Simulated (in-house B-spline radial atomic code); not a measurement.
# Binding energies in Fm61+

NIST's tabulated ground configuration is [Kr] 4d3; each binding energy is the energy of the ion with one electron taken from that subshell, relaxed, less that of the parent. Level of theory: Dirac-Hartree-Fock, average of configuration, Fermi nucleus of rms radius 5.88517 fm; calculated with a radial B-spline atomic code at the basis-set limit. Energies include first-order Breit, QED and recoil terms.

```csv
subshell,X-ray name,binding energy (eV),-ε (eV),relaxation (eV)
1s,K,145551,146619.3,72.8
2s,L1,31200.2,31376.2,29.0
2p1/2,L2,30263.4,30446.8,35.1
2p3/2,L3,24480.3,24587.1,27.7
3s,M1,10695.8,10737.1,7.4
3p1/2,M2,10280.3,10322.3,8.6
3p3/2,M3,8864.4,8888.5,6.5
4s,N1,5011.1,5023.4,1.1
4p1/2,N2,4813.2,4825.2,1.3
4p3/2,N3,4341,4347.6,1.0
4d,"N4,5",4017.4,4021.6,1.1
```

Relaxation = -ε minus the binding energy without Breit, QED and recoil terms.

Emission lines follow as differences of binding energies, with λ = 12398.42 eV·Å / E:

| line | holes | energy (eV) | wavelength (Å) |
| --- | --- | --- | --- |
| K-L3 | 1s → 2p3/2 | 121071.0 | 0.10241 |
| K-L2 | 1s → 2p1/2 | 115287.9 | 0.10754 |
| K-M3 | 1s → 3p3/2 | 136686.9 | 0.090707 |
| L1-M3 | 2s → 3p3/2 | 22335.8 | 0.55509 |
| L3-M1 | 2p3/2 → 3s | 13784.5 | 0.89945 |

Question: What screening constant σ does Moseley's law, E = (3/4)·13.6057 eV·(Z - σ)², need for K-L3?

Answer: σ = -8.93.

Moseley's non-relativistic formula needs a falling, then negative, screening constant for heavy elements, because relativity binds the 1s electron more strongly than the formula allows.

Question: What does it cost to remove two 3s electrons?

Answer: 21569 eV, which is 177.4 eV more than the two single binding energies together.

Question: What does it cost to remove both a 3s and a 4p3/2 electron?

Answer: 15140 eV, which is 102.9 eV more than the two single binding energies together.

Question: What does it cost to remove two 1s electrons?

Answer: 293580 eV, which is 2474 eV more than the two single binding energies together.

Timing: 19 timed runs behind this needed 0.67 to 1.1 s of wall time each (median 0.82 s), on one thread (processor not recorded).
